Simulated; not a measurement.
Species: methyl (Z)-3-fluoroprop-2-enoate, C4H5FO2 (charge 0, singlet). SMILES: COC(=O)/C=C\F

Atoms: C1, O2, C3, O4, C5, C6, F7, H8, H9, H10, H11, H12. Bonds: C1-O2, C1-H8, C1-H9, C1-H10, O2-C3, C3-O4, C3-C5, C5-C6, C5-H11, C6-F7, C6-H12.

Optimised bond lengths (Å) and angles (degrees) at several levels: HF/def2-TZVP with the program; SVWN5/def2-TZVP with the program; PBE/def2-TZVP with the program; r2SCAN/def2-TZVP with the program; B3LYP-D3(BJ)/def2-TZVP with the program; PBE0/def2-TZVP with the program; wB97X-V/def2-TZVP with the program.

```csv
coordinate,HF/def2-TZVP,SVWN5/def2-TZVP,PBE/def2-TZVP,r2SCAN/def2-TZVP,B3LYP-D3(BJ)/def2-TZVP,PBE0/def2-TZVP,wB97X-V/def2-TZVP
C1-O2,…,1.416,1.442,1.436,1.435,1.424,1.433
C1-H8,…,1.097,1.095,1.087,1.086,1.088,1.089
C1-H9,…,1.102,1.098,1.091,1.089,1.091,1.092
O2-C3,…,1.339,1.357,1.347,1.343,1.336,1.339
C3-O4,…,1.211,1.220,1.211,1.209,1.205,1.207
C3-C5,1.482,1.457,1.476,1.469,1.474,1.471,1.482
C5-C6,…,1.330,1.339,1.331,1.328,1.327,1.327
C5-H11,…,1.092,1.090,1.082,1.081,1.082,1.083
O2-C1-H8,…,106.1,105.3,105.4,105.4,105.7,105.5
O2-C1-H9,110.6,110.7,110.6,110.4,110.5,110.6,110.4
H8-C1-H9,…,110.8,110.7,110.9,110.7,110.5,110.7
H9-C1-H10,…,107.9,108.8,109.0,109.0,108.8,109.1
C1-O2-C3,…,113.9,114.5,114.4,115.5,115.0,114.9
```

**Question.** Some entries are withheld; supply them.

**Answer.** 
- C1-O2, HF/def2-TZVP: 1.415
- C1-H8, HF/def2-TZVP: 1.078
- C1-H9, HF/def2-TZVP: 1.080
- O2-C3, HF/def2-TZVP: 1.314
- C3-O4, HF/def2-TZVP: 1.185
- C5-C6, HF/def2-TZVP: 1.314
- C5-H11, HF/def2-TZVP: 1.071
- O2-C1-H8, HF/def2-TZVP: 105.8
- H8-C1-H9, HF/def2-TZVP: 110.3
- H9-C1-H10, HF/def2-TZVP: 109.2
- C1-O2-C3, HF/def2-TZVP: 117.3
